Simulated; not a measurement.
Results of a calculation; reference values are marked as such.
Effect of the nuclear size on neutral roentgenium, [Rn] 5f14 6d10 7s1. Code: a radial shooting solver on a logarithmic mesh with Libxc functionals. Model: Dirac Kohn-Sham, PBE, spin-unpolarised, spherical densities, finite nucleus; Fermi nuclear charge, rms radius 6.05 fm. The rms radius is varied about that value; shifts are against it.

| rms radius (fm) | total energy shift (eV) | density at nucleus (e/bohr^3) | 1s1/2 shift (meV) | 2s1/2 shift (meV) | 6s1/2 shift (meV) | 6p1/2 shift (meV) | 7s1/2 shift (meV) | 6d5/2 shift (meV) | 7p1/2 (empty) shift (meV) |
|---|---|---|---|---|---|---|---|---|---|
| 5.0354 | -769 | 3.778e+07 | -275000 | -58000 | -287 | -41.0 | -30.4 | 5.41 | -1.21 |
| 5.683 | -281 | 3.386e+07 | -100000 | -21200 | -105 | -15.0 | -11.1 | 1.98 | -0.446 |
| 6.0522 | 0 | 3.199e+07 | 0.000 | 0.000 | 0.000 | 0.000 | 0.000 | 0.000 | 0.000 |
| 6.5122 | 352 | 2.993e+07 | 126000 | 26500 | 131 | 18.9 | 13.9 | -2.48 | 0.563 |
| 7.4018 | 1040 | 2.664e+07 | 372000 | 78200 | 387 | 56.1 | 40.9 | -7.34 | 1.67 |

Slopes of the eigenvalues against <r^2> in GHz/fm^2, as finite differences over the two radii next to the reference (eigenvalue slopes, not the field-shift constants of lines): 1s1/2 5420000, 2s1/2 1140000, 6s1/2 5650, 6p1/2 812, 7s1/2 597, 6d5/2 -107, 7p1/2 (empty) 24.1.

Timing: 5 timed runs behind this took 0.3 to 0.31 s of wall time each (median 0.3 s), on one thread of Arm Neoverse N1. The hosts were shared with other jobs, which can slow a run.
